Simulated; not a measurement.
Consider the ligand exchange at the Si–O bond: `C[O][GeH]([Cl])[O][SiH3]` + `C=C[Si](N)(O)Cl` → `C=C[Si](N)(Cl)O[SiH3]` + `C[O][GeH]([OH])[Cl]`.

Computed with an electronic-structure code on PBE0-D4/def2-TZVP structures; ΔE is electronic, products minus reactants. CCSD(T)/CBS adds triple-zeta CCSD(T) − MP2 to the extrapolated MP2 energy (def2 sets, frozen cores). For Ge outer-core shells are correlated without core-valence functions, which leaves a few kJ/mol of doubt a bond. Scalar relativity is left out up to krypton. One conformer a species, not always the lowest.

`C[O][GeH]([Cl])[O][SiH3]`:

```xyz
13

C    -1.807    0.282    0.882
O    -1.762    0.449   -0.522
Ge   -0.242    0.762   -1.332
Cl    0.642    2.525   -0.482
O     0.879   -0.555   -1.061
Si    1.856   -1.133    0.125
H    -1.394    1.149    1.408
H    -2.855    0.171    1.165
H    -1.267   -0.617    1.200
H    -0.507    0.922   -2.820
H     2.324   -0.036    1.012
H     1.114   -2.128    0.943
H     3.019   -1.792   -0.517
```

`C=C[Si](N)(O)Cl`:

Cartesian coordinates in Å:
```
C -0.265 -0.779 -1.755
C -0.241 0.419 -1.176
Si 0.085 0.659 0.627
N 0.833 -0.743 1.243
O -1.249 0.986 1.520
Cl 1.205 2.377 0.823
H -0.466 -0.905 -2.816
H -0.087 -1.688 -1.187
H -0.430 1.298 -1.789
H 0.910 -0.844 2.244
H 1.651 -1.111 0.784
H -1.946 0.329 1.484
```

`C=C[Si](N)(Cl)O[SiH3]`:

Z-matrix (Å, degrees):
```
Si
C 1 1.841
Cl 1 2.063 2 111.6
N 1 1.695 2 110.9 3 -116.2
O 1 1.630 2 107.0 3 116.7
C 2 1.330 1 123.0 3 -118.6
H 2 1.088 1 118.2 3 62.0
H 4 1.006 1 121.5 2 -52.5
H 4 1.006 1 121.7 2 152.1
Si 5 1.639 1 142.3 2 -156.9
H 6 1.086 2 121.4 1 0.7
H 6 1.086 2 122.1 1 -179.4
H 10 1.487 5 110.5 1 -45.1
H 10 1.484 5 107.6 1 -164.5
H 10 1.484 5 110.4 1 75.9
```

`C[O][GeH]([OH])[Cl]`:

```xyz
10

C    -0.178    0.566    1.552
O    -0.571    0.549    0.195
Ge    0.037   -0.675   -0.910
O    -0.466   -0.184   -2.512
Cl    2.184   -0.667   -0.749
H    -0.517   -0.329    2.086
H    -0.641    1.438    2.016
H     0.909    0.648    1.659
H    -0.477   -2.088   -0.648
H    -0.282    0.743   -2.690
```

```json
{"species": "`C[O][GeH]([Cl])[O][SiH3]`", "CCSD(T)/CBS(def2) energy (Eh)": "-3017.69990"}
{"species": "`C=C[Si](N)(O)Cl`", "CCSD(T)/CBS(def2) energy (Eh)": "-958.58551"}
{"species": "`C=C[Si](N)(Cl)O[SiH3]`", "CCSD(T)/CBS(def2) energy (Eh)": "-1248.90655"}
{"species": "`C[O][GeH]([OH])[Cl]`", "CCSD(T)/CBS(def2) energy (Eh)": "-2727.38103"}
```

**Question.** Work out ΔE.

**Answer.** ΔE = (-1248.90655) + (-2727.38103) − (-3017.69990) − (-958.58551) = -0.00217 Eh = -5.7 kJ/mol.

Largest T1 diagnostic among the species: 0.012.

In def2-TZVPP, CCSD(T) changes the Hartree–Fock value by +4.2 kJ/mol (the triples alone add +0.8 kJ/mol) and MP2 changes it by +3.7 kJ/mol.

Wall times of runs on species here (10 to 15 atoms): PBE0-D4/def2-TZVPP single point (4 runs), 2.6 to 6 s each on 2 to 4 threads, plus one NVIDIA H100 GPU for 3 of the runs; CCSD(T)/def2-TZVPP single point (4 runs), 5.5 s to 3.6 min each on 2 to 4 threads, plus one NVIDIA H100 GPU for 3 of the runs; PBE0-D4/def2-TZVP relaxation (4 runs), 20 s to 2.7 min each on 2 to 4 threads, plus one NVIDIA H100 GPU for 3 of the runs; PBE0-D4/def2-TZVP vibrational analysis, 3.1 min on 4 threads. They ran on AMD EPYC 7R13 or Intel Xeon Platinum 8259CL. The hosts and some GPUs were shared, so the times are rough. The program was a development build.
